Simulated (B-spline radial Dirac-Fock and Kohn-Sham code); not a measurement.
## Scattering functions of Es³⁺

System: einsteinium as Es³⁺ in the configuration 1s2 2s2 2p6 3s2 3p6 3d10 4s2 4p6 4d10 4f14 5s2 5p6 5d10 5f9 6s2 6p6 7s1 (not the ground configuration).

Input of the calculation (task.json; shells as n, l, electrons):

```json
{"items": [{
  "Z": 99,
  "q": 3,
  "cfg": [[1, 0, 2], [2, 0, 2], [2, 1, 6], [3, 0, 2], [3, 1, 6], [3, 2, 10], [4, 0, 2], [4, 1, 6], [4, 2, 10], [4, 3, 14], [5, 0, 2], [5, 1, 6], [5, 2, 10], [5, 3, 9], [6, 0, 2], [6, 1, 6], [7, 0, 1]],
  "A": 252,
  "rrms": 5.8505,
  "do": ["scatter"],
  "s": [0.0, 0.04, 0.05, 0.07, 0.08, 0.1, 0.13, 0.16, 0.2, 0.26, 0.32, 0.4, 0.5, 0.63, 0.79, 0.99, 1.24, 1.56, 1.95, 2.45, 3.07, 3.84, 4.81],
  "pz": [0, 0.1, 0.2, 0.3, 0.4, 0.5, 0.6, 0.8, 1.0, 1.2, 1.4, 1.6, 1.8, 2.0, 2.5, 3.0, 4.0, 5.0, 7.0, 10.0, 15.0, 20.0, 30.0, 40.0, 60.0, 100.0],
  "hv_scatter": [1000, 17479.3, 30000, 50000, 100000, 200000, 500000, 1000000]
}]}
```

Run with: `python xray_run.py task.json out`

Model: Dirac-Fock orbitals of the configuration average with a finite nucleus. Program: a radial atomic solver. f₀ is the Fourier transform of the spherical electron density, S the Waller-Hartree incoherent function, and s = sin θ/λ. The electron scattering factor follows from the Mott-Bethe formula f_e = 0.023934 Å⁻¹·(Z − f₀)/s².

```
s (Å⁻¹)      f₀       S  f_e (Å)
      0  96.000   0.000        –
   0.04  95.361   0.741   54.434
   0.05  95.010   1.131   38.197
   0.07  94.103   2.091   23.921
   0.08  93.555   2.638   20.363
    0.1  92.297   3.821   16.043
   0.13  90.081   5.702   12.631
   0.16  87.586   7.602   10.672
    0.2  84.012  10.059    8.968
   0.26  78.493  13.502    7.260
   0.32  73.137  16.702    6.045
    0.4  66.630  20.724    4.842
    0.5  59.743  25.272    3.758
   0.63  52.594  30.460    2.798
   0.79  45.734  36.175    2.043
   0.99  39.118  42.435    1.462
   1.24  32.785  49.028    1.031
   1.56  26.455  55.370    0.713
   1.95  20.621  61.028    0.493
   2.45  15.980  66.961    0.331
   3.07  13.050  72.995    0.218
   3.84  10.567  78.344    0.144
   4.81   7.845  82.638    0.094
```

f₀ starts at the number of electrons, 96, and has fallen to half at s ≈ 0.74 Å⁻¹. The sum of ⟨r²⟩ over the electrons is 55.03 bohr². For an ion f_e diverges as s goes to zero, because of the net charge.
